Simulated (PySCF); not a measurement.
PBE against CAM-B3LYP for molecules with a metal or metalloid centre: dipole moment.

Values in D, from PySCF. Where two bases are given, the first is that of PBE. CAM-B3LYP is a level with its own limits.

```csv
system,basis,PBE,CAM-B3LYP,PBE − CAM-B3LYP
Ge(H)(F)(NH2)2 singlet,def2-TZVP,1.95,2.05,-0.10
[OH][Al]([OH])[O][SiH2]O[Si](O)(O)O singlet,def2-SVP,0.76,0.84,-0.08
Zn(Br)(Me) singlet,def2-TZVP,2.29,2.34,-0.06
Si(Me)(OH)2(NH2) singlet,def2-TZVP,1.62,1.69,-0.08
Sn(Et)(OH)(OMe)2 singlet,def2-SVP,1.82,2.02,-0.20
Ge(Me)(Vi)(NH2)2 singlet,def2-TZVP,1.59,1.84,-0.25
B(All)(Me)(OH) singlet,def2-TZVP,1.00,1.15,-0.15
B(F)(Br)(Me) singlet,def2-TZVP,1.57,1.68,-0.11
Si(Cl)(H)2(nPr) singlet,def2-TZVP,1.93,2.00,-0.06
C[SiH](C)[CH2][Ge]([Cl])([Cl])[Cl] singlet,def2-SVP,2.46,2.57,-0.11
Si(Me)(OMe)2(SeH) singlet,def2-SVP,2.20,2.32,-0.12
OB(O)N[SiH2]Cl singlet,def2-TZVP,3.80,3.97,-0.17
Sn(H)3(tBu) singlet,def2-SVP,1.23,1.16,0.07
In(H)3(OH2) singlet,def2-TZVP,3.89,3.92,-0.03
C[SiH2][CH2][Al]([CH3])[CH3] singlet,def2-SVP,0.71,0.63,0.08
C[Si](O)(O)C#C[Si](C)(O)O singlet,def2-SVP,0.00,0.00,0.00
Al(H)(OH)(SMe) singlet,def2-TZVP,1.86,1.96,-0.10
In(Cl)2(Vi) singlet,def2-TZVP,3.74,3.81,-0.07
Si(H)(F)(Me)(Et) singlet,def2-TZVP,1.87,1.95,-0.07
CN(C)[SiH2]C[CH2][GeH3] singlet,def2-SVP,1.56,1.52,0.04
B(Me)(Vi)(OH) singlet,def2-TZVP,1.12,1.18,-0.06
[SiH3][SiH2][SiH](Cl)Cl singlet,def2-TZVP,1.39,1.59,-0.20
Cd(SeH)2 singlet,def2-TZVP,0.62,0.65,-0.03
Be(OMe)(SiH3) singlet,def2-TZVP,2.39,2.38,0.00
```

The mean difference from CAM-B3LYP is -0.08 D (median -0.08) and the mean absolute one 0.09 D (median 0.08); PBE lies above in 4 and below in 20 of 24 cases. It is closest for C[Si](O)(O)C#C[Si](C)(O)O singlet (0.00), Be(OMe)(SiH3) singlet (0.00), In(H)3(OH2) singlet (-0.03) and furthest off for Ge(Me)(Vi)(NH2)2 singlet (-0.25), [SiH3][SiH2][SiH](Cl)Cl singlet (-0.20), Sn(Et)(OH)(OMe)2 singlet (-0.20).
